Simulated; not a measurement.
Pu, 94 electrons, occupied as [Rn] 5f(up 3, down 3) 7s(up 1, down 1) (spins set by hand, not the high-spin state). All-electron calculation, scalar-relativistic Kohn-Sham, r2SCAN, spin-polarised, spherical densities, finite nucleus; meta-GGA in the generalised Kohn-Sham scheme; Fermi nuclear charge, rms radius 5.8948 fm. Program: a radial shooting solver on a logarithmic mesh with Libxc functionals.

Normalised radial functions P(r) = r R(r), r in bohr:

```
   r/bohr * 6p (the largest magnitude, 0.874, reaches the edge; | marks zero)
 0.002269                             *
 0.002663                             *
  0.00315                             *
 0.003697                             |*
 0.004339                             |*
 0.005091                             |*
 0.005975                             |*
 0.007011                             |*
 0.008228                             | *
 0.009733                             | *
  0.01142                             |  *
   0.0134                             |  *
  0.01573                             |   *
  0.01846                             |   *
  0.02166                             |    *
  0.02542                             |    *
  0.03007                             |    *
  0.03529                             |    *
  0.04141                             |   *
   0.0486                             | *
  0.05703                             *
  0.06692                           * |
  0.07853                        *    |
   0.0929                       *     |
    0.109                      *      |
   0.1279                       *     |
   0.1501                           * |
   0.1762                             | *
   0.2068                             |      *
   0.2426                             |        *
    0.287                             |        *
   0.3368                             |    *
   0.3953                           * |
   0.4638                    *        |
   0.5443               *             |
   0.6388               *             |
   0.7496                     *       |
   0.8867                             |  *
    1.041                             |            *
    1.221                             |                     *
    1.433                             |                          *
    1.682                             |                          *
    1.973                             |                       *
    2.316                             |                 *
     2.74                             |           *
    3.215                             |      *
    3.773                             |   *
    4.427                             | *
    5.195                             |*
    6.097                             *
    7.155                             *
    8.464                             *
    9.932                             *
    11.66                             *
    13.68                             *
```

6p: eigenvalue -23.229 eV, 4 radial nodes at r = 0.0578, 0.164, 0.377, 0.852 bohr, <r> = 1.77 bohr, 90 % of the charge inside 2.57 bohr.

Cost: the calculation behind this needed 3.1 s of wall time on one thread (processor not recorded).
